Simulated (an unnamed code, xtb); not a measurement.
C4H4FN3: which of two isomers lies lower

Structure I: `C=Cc1nc(F)n[nH]1`, a singlet. Structure II: `Cc1nncnc1F`, a singlet. Both are isolated molecules in the gas phase, relaxed with PBE-D3(BJ)/def2-SVP; each stands in its lowest conformer found.

Quicker runs give these differences E(II) − E(I): GFN2-xTB +5.2 kcal/mol; HF/STO-3G −5.8 kcal/mol (at GFN2-xTB geometries); r2SCAN-D4/def2-SVP +6.3 kcal/mol (at GFN2-xTB geometries).

**Question.** Which of the two would you expect CCSD(T)/def2-SVP + ΔMP2/def2-TZVPP electronic energies to favour?

**Answer.** Structure I; the calculation gives E(II) − E(I) = +4.7 kcal/mol.

How the difference moves with the method:

```
                             level             geometry  E(II) − E(I) (kcal/mol)  departure from the last row (kcal/mol)  job, with rough time for the two
                          GFN2-xTB             GFN2-xTB                      +5.2                                    +0.5                      optimisation
                         HF/STO-3G             GFN2-xTB                      −5.8                                   −10.5              single point, 0.34 s
                r2SCAN-D4/def2-SVP             GFN2-xTB                      +6.3                                    +1.7               single point, 3.3 s
               PBE-D3(BJ)/def2-SVP  PBE-D3(BJ)/def2-SVP                      +5.6                                    +0.9                optimisation, 15 s
                       HF/def2-SVP  PBE-D3(BJ)/def2-SVP                      +6.7                                    +2.1           part of the CCSD(T) run
                      MP2/def2-SVP  PBE-D3(BJ)/def2-SVP                      +5.2                                    +0.5           part of the CCSD(T) run
                  CCSD(T)/def2-SVP  PBE-D3(BJ)/def2-SVP                      +5.7                                    +1.0                      single point
CCSD(T)/def2-SVP + ΔMP2/def2-TZVPP  PBE-D3(BJ)/def2-SVP                      +4.7                                                        single point, 69 s
```

As drawn, II has 1 C∷C, 1 C–H in place of 1 C=C, 1 N–H (∷ is an aromatic bond). Structure I has a 5-membered ring (with an aromatic ring), II a 6-membered ring (with an aromatic ring).

HF/STO-3G puts the two in the other order. The largest departure from CCSD(T)/def2-SVP + ΔMP2/def2-TZVPP is that of HF/STO-3G, 10.5 kcal/mol. The last row adds to CCSD(T) the change of the MP2 difference between the two basis sets, here −1.0 kcal/mol.

With thermal terms from frequencies at re-optimised GFN2-xTB minima (ideal gas, soft modes damped towards free rotors, one conformer each, 298.15 K, 1 atm): on the last row, ΔE + ΔZPE = +4.0, ΔH = +4.1, ΔG = +3.6 kcal/mol.

The correlated steps freeze 8 core orbitals. Run with the unnamed code, xtb 6.7.1; the last row on 4 threads of Arm Neoverse V1 on a shared host.

Wall time of the runs with 12 atoms in the input: unnamed code (10 runs), 0.16 to 27 s each. They ran on 4 threads of Arm Neoverse V1. The times give a sense of scale. The machines were shared, so the times are rough. The unnamed code was a development build.
